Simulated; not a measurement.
Reactions of CH₇GaSSi, SMILES `[CH3][GaH][SiH2]S`.

Isolated molecules relaxed with PBE0-D4/def2-TZVP; ΔE leaves out vibrations. CCSD(T)/CBS is the MP2 limit (def2-TZVPP, def2-QZVPP) plus CCSD(T) − MP2 in def2-TZVPP, frozen cores. This one scheme is used for every species. DFT in def2-TZVPP. B3LYP here is the variant with VWN-RPA as its local correlation; programs differ in this. def2 core potentials past Kr. For Cd, Ga outer-core shells are correlated without core-valence functions, which leaves a few kJ/mol of doubt a bond. Scalar relativity is left out up to krypton. Each species was taken in one conformer, which may not be the lowest. Close contacts that the SMILES don't draw, and that count in the energies: S···Ga 2.84 Å in `[CH3][GaH][SiH2]S`.

| reaction | ωB97X-V (eV) | B3LYP-D4 (eV) | CCSD(T)/CBS(def2) (eV) |
| --- | --- | --- | --- |
| `[CH3][GaH][SiH2]S` + `[OH][Cd][OH]` → `C[O][Cd][OH]` + `S[SiH2][GaH2]` | 0.90 | 0.91 | 1.08 |
| `[CH3][GaH][SiH2]S` + H₂S → `S[SiH2]S` + `[CH3][GaH2]` | -0.50 | -0.42 | -0.42 |
| `[CH3][GaH][SiH2]S` + `OC[SiH2]O` → `COC[SiH2]O` + `S[SiH2][GaH2]` | 0.66 | 0.67 | 0.81 |
| `[CH3][GaH][SiH2]S` + `N=C=O` → `[CH3][GaH][N]=C=O` + `[SiH3]S` | -0.94 | -0.86 | -0.89 |

Largest T1 diagnostic: 0.018, for `N=C=O`.

Wall times of runs on species here (3 to 13 atoms): PBE0-D4/def2-TZVPP single point (12 runs), 0.25 to 3.9 s each; PBE0-D4/def2-TZVP vibrational analysis (11 runs), 2.9 s to 2.7 min each. They ran on 2 to 4 threads of various AMD EPYC and Arm Neoverse processors (where recorded). Some hosts were shared with other jobs. The program was a development build.
